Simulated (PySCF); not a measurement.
Cl2H4N2Si, SMILES N[Si](Cl)(Cl)N. Atoms are numbered in the order given.

```xyz
9

N     -0.3322     1.3488     1.3564
Si     0.0000     0.0000     0.3678
N      0.3322    -1.3488     1.3564
Cl    -1.6527    -0.1570    -0.8894
Cl     1.6527     0.1570    -0.8894
H      0.3400     1.6318     2.0632
H     -0.8573     2.1346     0.9873
H     -0.3400    -1.6318     2.0632
H      0.8573    -2.1346     0.9873
```

Geometry optimised at B3LYP-D3(BJ)/def2-SVP. The values are those of a single conformer.

These are CAM-B3LYP/def2-TZVP run with PySCF values and carry that method's errors.

ESP charges are fitted to the potential on shells at 1.4 to 2.0 van der Waals radii. Atomic charges (e):

```tsv
atom	ESP fit	IAO	Mulliken	Löwdin	meta-Löwdin
N1	-0.83	-0.87	-0.59	-0.24	-0.74
Si2	0.53	1.31	0.71	-0.58	1.14
N3	-0.83	-0.87	-0.59	-0.24	-0.74
Cl4	-0.17	-0.35	-0.25	0.20	-0.33
Cl5	-0.17	-0.35	-0.25	0.20	-0.33
H6	0.38	0.28	0.24	0.17	0.25
H7	0.36	0.28	0.24	0.17	0.25
H8	0.38	0.28	0.24	0.17	0.25
H9	0.36	0.28	0.24	0.17	0.25
```

Task: Give the Mayer and Wiberg (Löwdin basis) orders of the bonds. (An estimate is asked for; the answer gives what the named calculation found.)

Result: 
```
bond     Mayer  Wiberg
-------  -----  ------
N1–Si2    1.21    1.56
Si2–N3    1.21    1.56
Si2–Cl4   1.14    1.74
Si2–Cl5   1.14    1.74
N1–H6     0.91    0.94
N1–H7     0.92    0.95
N3–H8     0.91    0.94
N3–H9     0.92    0.95
```
